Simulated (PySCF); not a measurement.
Delta-SCF ions had no search for a lower state. 

Z-matrix (Å, degrees):
```
C
H 1 1.0879
H 1 1.0902 2 108.16
S 1 1.8089 2 105.99 3 -118.43
C 4 1.8099 1 100.20 2 173.29
H 5 1.0888 4 106.86 1 175.75
H 5 1.0890 6 109.42 4 119.30
H 5 1.0901 6 109.16 7 120.54
S 1 1.8277 2 110.08 3 114.23
H 9 1.3434 1 96.26 2 62.77
```
Charge 0, spin multiplicity 1.

**Question.** Predict the vertical ionisation energy (Delta-SCF), HOMO–LUMO gap and LUMO from M06-2X/def2-TZVP // B3LYP-D3(BJ)/def2-TZVP (PySCF 2.14.0).

**Answer.** 
```json
{
  "vertical ionisation energy (Delta-SCF)": "8.82 eV",
  "HOMO–LUMO gap": "8.60 eV",
  "LUMO": "0.91 eV"
}
```
